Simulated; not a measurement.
Reactions of `CO[SiH2][GeH3]`.

Computed with an electronic-structure code on PBE0-D4/def2-TZVP structures; ΔE is electronic, products minus reactants. CBS: MP2 limit from def2 TZ/QZ plus the TZ coupled-cluster correction, frozen cores. This one scheme is used for every species. For Ge outer-core shells are correlated without core-valence functions, which leaves a few kJ/mol of doubt a bond. Scalar relativity is left out up to krypton. Each species was taken in one conformer, which may not be the lowest.

**Question.** Order these by ΔE at CCSD(T)/CBS, lowest first. (Best estimate.)
A. `CO[SiH2][GeH3]` + `[SH][GeH3]` → `CO[SiH2][S][GeH3]` + GeH₄
B. `CO[SiH2][GeH3]` + HCl → `Cl[SiH2][GeH3]` + CH₃OH
C. `CO[SiH2][GeH3]` + `O[SiH2]F` → `F[SiH2][O][GeH3]` + `CO[SiH3]`
D. `CO[SiH2][GeH3]` + GeH₄ → `[GeH3][SiH2][GeH3]` + CH₃OH
E. `CO[SiH2][GeH3]` + `[CH3][AlH][CH3]` → `[CH3][AlH][CH2][GeH3]` + `CO[SiH3]`
F. `CO[SiH2][GeH3]` + `NCS` → `NC[S][GeH3]` + `CO[SiH3]`

**Answer.** A (-64.2 kJ/mol), F (-42.7 kJ/mol), C (-24.3 kJ/mol), B (-8.7 kJ/mol), E (+12.4 kJ/mol), D (+57.4 kJ/mol).

Largest T1 diagnostic: 0.012, for `[GeH3][SiH2][GeH3]`.

Wall times of runs on species here: PBE0-D4/def2-TZVP vibrational analysis (13 runs), 1.5 s to 2.8 min each. They ran on 2 to 4 threads of various Arm Neoverse and Intel Xeon processors (where recorded). Some shared hosts; development build.
